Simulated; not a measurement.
Results of a calculation; reference values are marked as such.
At73+, configuration [Ne] 3s2. Code: a radial shooting solver on a logarithmic mesh with Libxc functionals. Model: scalar-relativistic Kohn-Sham, BLYP, spin-polarised, spherical densities, finite nucleus; Fermi nuclear charge, rms radius 5.5391 fm.

Local quantities along the radius. ELF = 1/(1 + alpha^2) is the electron localisation function; alpha = (tau - tau_W)/tau_unif compares the Pauli kinetic energy density with that of the uniform gas (summed over spins); -r V(r) is the screened charge that the Kohn-Sham potential of spin up presents (atomic units); r v_xc is r times the local exchange-correlation potential of spin up (hartree bohr). tau is taken from the large components.

r (bohr)     ELF    alpha  -r V(r)   r v_xc
0.0009054  1.000  0.01645    84.77  -0.1465
0.001124   1.000  0.01766    84.70  -0.1616
0.001395   1.000  0.01931    84.61  -0.1801
0.001717   1.000  0.02147    84.50  -0.2013
0.002131   0.999  0.02459    84.36  -0.2272
0.002645   0.999  0.02905    84.19  -0.2570
0.003256   0.999  0.03531    84.00  -0.2892
0.004042   0.998  0.04514    83.75  -0.3258
0.005016   0.996  0.06083    83.45  -0.3646
0.006176   0.993  0.08595    83.11  -0.4023
0.007665   0.983   0.1320    82.70  -0.4397
0.009513   0.954   0.2192    82.22  -0.4723
0.01171    0.873   0.3822    81.69  -0.4966
0.01454    0.669   0.7031    81.07  -0.5138
0.01804    0.412    1.194    80.36  -0.5259
0.02221    0.299    1.530    79.61  -0.5431
0.02757    0.371    1.302    78.79  -0.5987
0.03421    0.598   0.8198    77.95  -0.7036
0.04212    0.785   0.5233    77.13  -0.7978
0.05228    0.858   0.4066    76.30  -0.8500
0.06489    0.830   0.4522    75.55  -0.8367
0.07989    0.606   0.8060    74.93  -0.7622
0.09915    0.206    1.964    74.41  -0.6654
0.1231     0.168    2.222    74.05  -0.6215
0.1515     0.583   0.8461    73.85  -0.6434
0.188      0.949   0.2312    73.64  -0.5710
0.2334     0.994  0.07476    73.46  -0.4407
0.2873     0.999  0.03224    73.33  -0.3248
0.3566     1.000  0.01747    73.51  -0.5063
0.4426     1.000  0.01199    76.51   -3.506

On this mesh the ELF has minima near r = 0.022, 0.11 bohr, which separate the shells, and maxima near 0.058 (0.86).

Self-consistent cycle (total energy in hartree, residual of the potential): 1: -15806.38887, 1e+02; 2: -15813.47730, 9e+01; 3: -15816.66686, 5e-01; 4: -15816.75116, 2e-01; 5: -15816.74192, 3e-03; 6: -15816.74206, 3e-05; 7: -15816.74206, 6e-06; 8: -15816.74206, 3e-06; 9: -15816.74206, 2e-06; 10: -15816.74206, 8e-07; 11: -15816.74206, 2e-07; 12: -15816.74206, 4e-09.

The calculation behind this took 0.13 s on one thread of Arm Neoverse N1. The host was shared with other jobs.
